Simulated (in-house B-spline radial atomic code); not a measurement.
Radial electron density of Cl VII (Cl6+), [Ne] 3s1. Method: Dirac-Kohn-Sham HSE06, spherical fractional occupations, Fermi nucleus of rms radius 3.3654 fm. Calculated with an all-electron radial atomic-structure program (B-spline basis).

Caution: exact exchange at fractional occupations of open shells leaves self-interaction of up to several eV.

Columns: r (bohr), 4πr²n(r) (electrons per bohr), bar.

```
 0.00337   0.4306 #
 0.00402   0.5977 #
 0.00478   0.8212 ##
  0.0057    1.129 ###
  0.0068    1.543 ###
  0.0081    2.089 #####
 0.00965    2.806 ######
  0.0115    3.732 ########
  0.0137    4.902 ###########
  0.0163    6.336 ##############
  0.0195    8.114 ##################
  0.0232    10.11 #######################
  0.0276     12.3 ############################
  0.0329    14.58 #################################
  0.0392    16.72 ######################################
  0.0468    18.47 ##########################################
  0.0557    19.48 ############################################
  0.0664    19.55 ############################################
  0.0792    18.61 ##########################################
  0.0943    16.89 ######################################
   0.112    14.95 ##################################
   0.134     13.4 ##############################
    0.16    13.05 #############################
    0.19    14.11 ################################
   0.227    16.22 #####################################
    0.27    18.25 #########################################
   0.322    19.02 ###########################################
   0.384    17.65 ########################################
   0.457     14.3 ################################
   0.545    9.907 ######################
   0.649      5.9 #############
   0.774    3.149 #######
   0.922    1.801 ####
     1.1    1.287 ###
    1.31   0.9946 ##
    1.56   0.6513 #
    1.86   0.3191 #
    2.22   0.1091 
    2.64  0.02524 
    3.15   0.0035 
    3.75 0.0002808 
    4.47 1.159e-05
```

On this grid the curve has 2 maxima, near 0.0664, 0.322 bohr.

The 2p1/2 radial function P(r) = rR(r), positive near the nucleus, with its small component Q(r) (sign convention: Q ≈ (P' + κP/r)/2c):

```
r (bohr)         P           Q
 0.00283  0.001574    0.004858
 0.00402  0.002955     0.00679
  0.0057  0.005592    0.009421
  0.0081   0.01069     0.01299
  0.0115   0.02039      0.0177
  0.0163    0.0386     0.02371
  0.0232   0.07275     0.03115
  0.0329    0.1336     0.03954
  0.0468    0.2392      0.0481
  0.0664    0.4089     0.05491
  0.0943    0.6597     0.05748
   0.134     0.982     0.05314
    0.19     1.309     0.04114
    0.27     1.514     0.02381
   0.384     1.444    0.007386
   0.545     1.072      -0.002
   0.774    0.5689   -0.003736
     1.1    0.1901   -0.001846
    1.56   0.03375  -0.0004027
    2.22  0.002362  -3.158e-05
```

The run behind this needed 1.6 s of wall time on one thread (processor not recorded).
